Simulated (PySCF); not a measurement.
Species: C2H6GeO2.
SMILES: `CO[C](=O)[GeH3]`

The closed-shell SCF was solved with PySCF and density fitting under several settings on one GFN2-xTB geometry (grid level 2 and gas phase unless stated).

```json
{"settings": "PBE0/pcSseg-1", "basis functions": "139", "SCF cycles": "12", "E (Eh)": "-2306.5002", "HOMO (eV)": "-7.75", "LUMO (eV)": "-0.37", "dipole (D)": "1.91"}
{"settings": "PBE0/def2-SVPD", "basis functions": "172", "SCF cycles": "12", "E (Eh)": "-2306.3253", "HOMO (eV)": "-7.84", "LUMO (eV)": "-0.51", "dipole (D)": "1.96"}
{"settings": "PBE0/pcSseg-1, IEF-PCM benzene, fitting basis def2-qzvpp-jkfit", "basis functions": "139", "SCF cycles": "10", "E (Eh)": "-2306.5033", "HOMO (eV)": "-7.80", "LUMO (eV)": "-0.38", "dipole (D)": "2.12"}
```

**Question.** Estimate the rows for these settings: (1) BLYP/def2-SVPD, IEF-PCM dichloromethane, grid level 4; (2) X3LYP/def2-SVPD, start guess huckel; (3) BLYP/def2-SVP, grid level 4, damping 0.2 at the start, DIIS from the seventh cycle.

**Answer.** 
```tsv
settings	basis functions	SCF cycles	E (Eh)	HOMO (eV)	LUMO (eV)	dipole (D)
BLYP/def2-SVPD, IEF-PCM dichloromethane, grid level 4	172	13	-2306.8362	-6.34	-1.46	2.44
X3LYP/def2-SVPD, start guess huckel	172	12	-2306.6953	-7.67	-0.66	1.97
BLYP/def2-SVP, grid level 4, damping 0.2 at the start, DIIS from the seventh cycle	118	23	-2306.8071	-5.89	-1.07	1.81
```

**Question.** Over all rows, what range does the HOMO–LUMO gap span?

**Answer.** From 4.82 eV (BLYP/def2-SVP, grid level 4, damping 0.2 at the start, DIIS from the seventh cycle) to 7.42 eV (PBE0/pcSseg-1, IEF-PCM benzene, fitting basis def2-qzvpp-jkfit). The functional of the narrowest has no exact exchange, that of the widest 25 % exact exchange.

**Question.** And the dipole moment?

**Answer.** From 1.81 D (BLYP/def2-SVP, grid level 4, damping 0.2 at the start, DIIS from the seventh cycle) to 2.44 D (BLYP/def2-SVPD, IEF-PCM dichloromethane, grid level 4); the largest is 1.35 times the smallest, and the median is 1.96 D.

**Question.** Compare two rows with the functional PBE0: PBE0/pcSseg-1 and PBE0/def2-SVPD. Which energy is lower, and by how much?

**Answer.** PBE0/pcSseg-1 (139 functions) lies 0.1749 Eh or 110 kcal/mol below PBE0/def2-SVPD (172 functions). The smaller set gives the lower energy; the two sets aren't nested, so the variational bound doesn't order them by size.

Cycle counts include a coarse-grid stage where the run had one. The structure is a single GFN2-xTB conformer; no vibrational corrections.

Shape of the structure used: `[CH3:1][O:2][C:3](=[O:4])[GeH3:5]`: C1–O2–C3–O4 0°.

Wall-clock times with 11 atoms in the input: PBE0/pcSseg-1 NMR shielding (2 runs), 12 to 14 s each; X3LYP/def2-SVPD NMR shielding, 17 s; BLYP/def2-SVPD indirect spin-spin coupling, 18 s; TDDFT PBE0/def2-SVPD, 21 s; BLYP/def2-SVP indirect spin-spin coupling, 32 s. They ran on one thread of Intel Xeon Platinum 8488C. This isn't a like-for-like benchmark. The hosts were shared, so the times are rough.
